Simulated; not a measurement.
Reactions of CH$_{6}$OSiZn, SMILES `C[SiH2][O][ZnH]`.

Computed with an electronic-structure code on PBE0-D4/def2-TZVP structures; ΔE is electronic, products minus reactants. CCSD(T)/CBS adds triple-zeta CCSD(T) − MP2 to the extrapolated MP2 energy (def2 sets, frozen cores). This one scheme is used for every species. Scalar relativity is left out up to krypton. Each species was taken in one conformer, which may not be the lowest. Close contacts that the SMILES don't draw, and that count in the energies: H···Al 1.95 Å in `CB[NH][AlH2]`.

**Question.** Order these by ΔE at CCSD(T)/CBS, lowest first. (Best estimate.)
A. `C[SiH2][O][ZnH]` + `CCC(C)Cl` → `C[CH](Cl)[ZnH]` + `CCO[SiH2]C`
B. `C[SiH2][O][ZnH]` + `CB[NH][AlH2]` → `C[SiH2]B[NH][AlH2]` + `C[O][ZnH]`
C. `C[SiH2][O][ZnH]` + `O[SiH3]` → `[SiH3][O][ZnH]` + `C[SiH2]O`
D. `C[SiH2][O][ZnH]` + `C[SiH2]N` → `C[SiH2][NH][ZnH]` + `C[SiH2]O`
E. `C[SiH2][O][ZnH]` + `C[Si]F` → `F[SiH2][O][ZnH]` + `C[Si]C`
F. `C[SiH2][O][ZnH]` + H–F → `F[SiH2][O][ZnH]` + CH₄
G. `C[SiH2][O][ZnH]` + H–F → `[F][ZnH]` + `C[SiH2]O`
H. `C[SiH2][O][ZnH]` + `COB[SiH3]` → `CO[BH][ZnH]` + `C[SiH2]O[SiH3]`

**Answer.** F (-162.4 kJ/mol), H (-17.6 kJ/mol), G (-8.1 kJ/mol), C (+0.2 kJ/mol), E (+15.0 kJ/mol), D (+36.1 kJ/mol), A (+162.5 kJ/mol), B (+258.0 kJ/mol).

Largest T1 diagnostic: 0.018, for `[F][ZnH]`.

Wall times of runs on species here: PBE0-D4/def2-TZVP vibrational analysis (18 runs), 1.2 s to 6.1 min each. They ran on 2 to 4 threads of various AMD EPYC, Arm Neoverse and Intel Xeon processors (where recorded), plus one NVIDIA H100 GPU for one of the runs. Some shared hosts and GPUs; development build.
